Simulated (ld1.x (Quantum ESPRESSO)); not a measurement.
## LDA (PZ) PAW dataset for Lu (Z = 71), scalar-relativistic all-electron reference.

| Item | Value |
| --- | --- |
| Element | Lu (Z = 71) |
| Generator | ld1.x (Quantum ESPRESSO) 7.5 |
| Type | PAW |
| Functional | LDA (PZ) |
| Relativity | scalar-relativistic |
| Frozen core | [Kr] 4d10 5s2 |
| Valence charge | 23 |
| Reference configuration | 4f14 5p6 5d1 6s1 6p0 (charge +1) |
| Partial waves | 6s (bound): rcut 2.75, rcutus 3.35 bohr; 6s channel at -0.1 Ry: rcut 2.75, rcutus 3.35 bohr; 5p (bound): rcut 1.80, rcutus 2.40 bohr; 6p (bound, empty): rcut 1.80, rcutus 2.40 bohr; 5d (bound): rcut 0.75, rcutus 0.80 bohr; 5d channel at 2.1 Ry: rcut 0.75, rcutus 0.80 bohr; 4f (bound): rcut 0.45, rcutus 0.65 bohr; 4f channel at -0.9 Ry: rcut 0.45, rcutus 0.65 bohr |
| Local potential | all-electron potential smoothed inside 3.35 bohr (lloc = -1) |
| Core correction | Bessel-smoothed model core inside 0.45 bohr |
| Augmentation charge | BESSEL, radius 0.35 bohr |

All-electron outer shells of the reference configuration (LDA (PZ), scalar-relativistic, ld1.x):

```tsv
shell	level (eV)	outermost node (bohr)	outermost maximum (bohr)
4d	-198.53	0.23	0.48
5s	-68.01	0.57	1.04
5p	-38.60	0.61	1.19
4f	-16.62	–	0.47
6s	-10.49	1.41	2.89
5d	-8.15	0.68	1.80
6p	-6.17	1.71	3.76
```

Task: Is a potential produced?

Result: No. ld1.x (Quantum ESPRESSO) 7.5 stopped with "run_pseudo: Errors in PS-KS equation": the pseudo-atom solver did not find the valence states with the expected number of nodes, which is the usual sign of a ghost state. Before that it printed "Warning: n=3, l=2 expected 0 nodes, found 1".

Cost: a run of the calculation behind this lasted 1.5 s of wall time on one thread (processor not recorded).
